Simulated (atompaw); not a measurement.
**Building the PAW (atompaw) potential for lead (Pb) (LDA (PW92), scalar-relativistic).**

The input file (atompaw 4.2.0.5):

```
Pb 82
LDA-PW scalarrelativistic loggrid 2001 logderivrange -13 5 451
6 6 5 4 0 0
6 1 2
0 0 0
c
c
c
c
v
v
c
c
c
v
v
c
c
v
c
2
1.90 1.40 1.80 1.75
n
n
y
-0.4
n
bloechl sinc
3 1 ultrasoft
PWSCFOUT
UPFDX 0.0125d0 UPFXMIN -7.d0 UPFZMESH 82.d0
END
```

Command:

```bash
atompaw < Pb.input > Pb.log
```

Output (summary file):

```
Completed calculations for Pb (AE)

 Exchange-correlation type: LDA, Perdew-Wang correlation

 Radial integration grid is logarithmic
 r0 =   8.3947254E-05 h =   6.8836748E-03   n =      2001 rmax =   8.0000000E+01

 Scalar relativistic calculation

 AEatom converged in  37 iterations
   nz     =  82.00
   delta  =       8.626530121768E-15

 All Electron Orbital energies:
  n  l      occupancy      energy
  1  0      2.0000000E+00 -6.4729759E+03
  2  0      2.0000000E+00 -1.1578558E+03
  3  0      2.0000000E+00 -2.7791860E+02
  4  0      2.0000000E+00 -6.2865064E+01
  5  0      2.0000000E+00 -1.0615161E+01
  6  0      2.0000000E+00 -9.0559993E-01
  2  1      6.0000000E+00 -9.9339942E+02
  3  1      6.0000000E+00 -2.3077930E+02
  4  1      6.0000000E+00 -4.7415529E+01
  5  1      6.0000000E+00 -6.3181152E+00
  6  1      2.0000000E+00 -2.7229269E-01
  3  2      1.0000000E+01 -1.8266272E+02
  4  2      1.0000000E+01 -2.9542241E+01
  5  2      1.0000000E+01 -1.5650099E+00
  4  3      1.4000000E+01 -9.7940209E+00

 Total energy
   Total                    :   -41741.38789309345157

 ---
 Completed calculations for Pb (SC)

 Exchange-correlation type: LDA, Perdew-Wang correlation

 Radial integration grid is logarithmic
 r0 =   8.3947254E-05 h =   6.8836748E-03   n =      2001 rmax =   8.0000000E+01

 Scalar relativistic calculation

 SCatom converged in   4 iterations
   nz     =  82.00
   delta  =       1.141916841551E-15

 Valence Electron Orbital energies:
  n  l      occupancy      energy
   5  0      2.0000000E+00 -1.0615161E+01
   6  0      2.0000000E+00 -9.0559993E-01
   5  1      6.0000000E+00 -6.3181152E+00
   6  1      2.0000000E+00 -2.7229269E-01
   5  2      1.0000000E+01 -1.5650099E+00

 Total energy
   Total                    :   -41741.38789303295925
   Valence                  :    -1094.25563492659990

 PAW parameters:
       lmax =            2
         rc =    1.9043641891767058
        irc =         1458
   rc_shape =    1.4067061519806248
    rc_vloc =    1.8023228406191976
    rc_core =    1.7533711398742251
   Vloc: Non norm-conserving form with l= 3;e=   1.0000E+00
   Projector type: Bloechl + Gram-Schmidt ortho.
   Sinc^2 compensation charge shape zeroed at   1.4067E+00

 Number of basis functions     6
 No.   n  nodes  l      Energy         Cp coeff         Occ
  1    5    4    0   -0.1061516E+02  0.2512841E+00  0.2000000E+01
  2    6    5    0   -0.9055999E+00 -0.7399329E+01  0.2000000E+01
  3    5    3    1   -0.6318115E+01  0.2849180E+01  0.6000000E+01
  4    6    4    1   -0.2722927E+00 -0.4901640E-01  0.2000000E+01
  5    5    2    2   -0.1565010E+01  0.3269383E+01  0.1000000E+02
  6  999    3    2   -0.4000000E+00  0.3682626E+01  0.0000000E+00

 Eigenvalues of overlap operator (in the basis of projectors):
    1        1.03127849E-02
    2        2.58970442E-01
    3        8.23826379E-01
    4        2.04329450E+00
    5        2.08175907E+00
    6        6.68320269E+00

 Orbital leakage outside PAW augmentation regions
   orb  is_core?  %out_of_sphere
   1 0    T           0.00
   2 0    T           0.00
   3 0    T          -0.00
   4 0    T           0.00
   5 0    F           0.21
   6 0    F          66.90
   2 1    T           0.00
   3 1    T           0.00
   4 1    T           0.00
   5 1    F           1.16
   6 1    F          90.16
   3 2    T           0.00
   4 2    T           0.00
   5 2    F          12.11
   4 3    T           0.00

 Summary of PAW energies
   Total valence energy     :  -1094.25566184281752
   Smooth energy            :    239.81868563730376
   One center               :  -1334.07434748012133
   Smooth kinetic           :    123.65270951994478
   Vloc energy              :     57.33627612790988
   Smooth exch-corr         :    -35.92030816753709
   One-center xc            :   -714.51962581944679
```

The run took about 9.4 s on one core of a shared server CPU.
